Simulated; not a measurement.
Results of a calculation; reference values are marked as such.
All-electron atom: Fl in [Rn] 5f14 6d10 7s2 7p2 (a chosen configuration; the ground configuration is not known). Level of theory: scalar-relativistic Kohn-Sham, BLYP, spin-unpolarised, spherical densities, point nucleus (a radial shooting solver on a logarithmic mesh with Libxc functionals).

Local quantities along the radius. ELF = 1/(1 + alpha^2) is the electron localisation function; alpha = (tau - tau_W)/tau_unif compares the Pauli kinetic energy density with that of the uniform gas; -r V(r) is the screened charge that the Kohn-Sham potential presents (atomic units). tau is taken from the large components.

r (bohr)	ELF	alpha	-r V(r)
0.0005166	1.000	0.009451	113.6
0.0006111	1.000	0.01079	113.5
0.0007172	1.000	0.01233	113.4
0.0008416	1.000	0.01421	113.2
0.0009955	1.000	0.01665	113.1
0.001168	1.000	0.01958	112.9
0.001371	0.999	0.02333	112.7
0.001622	0.999	0.02848	112.5
0.001903	0.999	0.03504	112.2
0.002233	0.998	0.04396	111.9
0.002621	0.997	0.05640	111.5
0.0031	0.994	0.07527	111.1
0.003638	0.990	0.1020	110.6
0.00427	0.980	0.1424	110.1
0.005051	0.958	0.2092	109.4
0.005927	0.912	0.3104	108.7
0.006956	0.820	0.4692	107.8
0.008228	0.659	0.7201	106.8
0.009656	0.485	1.031	105.8
0.01133	0.364	1.321	104.5
0.0134	0.331	1.421	103.0
0.01573	0.389	1.253	101.5
0.01846	0.517	0.9670	99.73
0.02184	0.660	0.7183	97.67
0.02562	0.742	0.5897	95.46
0.03007	0.755	0.5693	93.00
0.03557	0.684	0.6794	90.14
0.04174	0.529	0.9431	87.14
0.04899	0.379	1.281	83.86
0.05795	0.361	1.331	80.13
0.068	0.492	1.017	76.33
0.0798	0.645	0.7418	72.26
0.09365	0.693	0.6658	67.93
0.1108	0.590	0.8341	63.14
0.13	0.398	1.230	58.40
0.1526	0.352	1.356	53.53
0.1805	0.529	0.9439	48.43
0.2118	0.682	0.6830	43.55
0.2485	0.677	0.6900	38.78
0.294	0.482	1.037	33.95
0.345	0.298	1.535	29.54
0.4049	0.405	1.213	25.39
0.4789	0.619	0.7852	21.27
0.562	0.638	0.7538	17.59
0.6595	0.540	0.9225	14.30
0.7802	0.443	1.121	11.34
0.9156	0.452	1.100	8.966
1.074	0.525	0.9515	6.991
1.271	0.564	0.8785	5.293
1.492	0.547	0.9092	4.007
1.75	0.507	0.9857	3.015
2.07	0.457	1.089	2.240
2.43	0.396	1.234	1.701
2.851	0.321	1.454	1.311
3.346	0.255	1.710	1.033
3.958	0.218	1.897	0.8239
4.645	0.198	2.014	0.6772
5.451	0.160	2.291	0.5622
6.448	0.094	3.100	0.4581
7.567	0.039	4.968	0.3666
8.88	0.011	9.485	0.2927
10.5	0.002	22.59	0.2310
12.33	0.000	62.74	0.1812

On this mesh the ELF has minima near r = 0.013, 0.058, 0.15, 0.34, 0.78 bohr, which separate the shells, and maxima near 0.030 (0.76), 0.094 (0.69), 0.21 (0.68), 0.56 (0.64), 1.3 (0.56).

Run time: the calculation behind this needed 0.31 s of wall time on one thread of Arm Neoverse N1. The host was shared with other jobs, which can slow a run.
